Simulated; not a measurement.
All-electron atom: Al III in [He] 2s2 2p5 3s1 3d1 (not the ground configuration).

All-electron calculation, scalar-relativistic Kohn-Sham, XLYP, spin-polarised, spherical densities, point nucleus; open shells are filled with parallel spins first. Program: a radial shooting solver on a logarithmic mesh with Libxc functionals.

Energy parts (eV):
| part | energy |
|---|---|
| total | -6497.394 |
| kinetic | 6511.633 |
| electron-nucleus | -15137.333 |
| Hartree | 2602.739 |
| exchange-correlation | -474.433 |

Orbitals (lengths in bohr, moments of r in powers of bohr; r(90%) holds 90 % of the orbital's charge):
1s up: occ. 1; eigenvalue (eV) -1565.170; r(90%) 0.215; <r^4> 0.0009798
1s down: occ. 1; eigenvalue (eV) -1563.542; r(90%) 0.215; <r^4> 0.0009760
2s up: occ. 1; eigenvalue (eV) -150.5831; r(90%) 0.951; <r^4> 0.3494
2s down: occ. 1; eigenvalue (eV) -147.3354; r(90%) 0.957; <r^4> 0.3579
2p up: occ. 3; eigenvalue (eV) -113.2052; r(90%) 0.950; <r^4> 0.3587
2p down: occ. 2; eigenvalue (eV) -109.7116; r(90%) 0.960; <r^4> 0.3728
3s up: occ. 1; eigenvalue (eV) -29.9371; r(90%) 2.93; <r^4> 31.25
3d up: occ. 1; eigenvalue (eV) -12.8545; r(90%) 4.29; <r^4> 139.5

The highest occupied level is 3d up at -12.855 eV. Summed over all electrons, <r^2> = 16.29 bohr^2, which gives a Langevin (diamagnetic) susceptibility term of -12.9 x 10^-6 cm^3/mol. The density falls to 0.001 e/bohr^3 at r = 3.89 bohr. Spin moment in Bohr magnetons: 3.

Time and hardware: the calculation behind this took 0.09 s of wall time on one thread (processor not recorded).
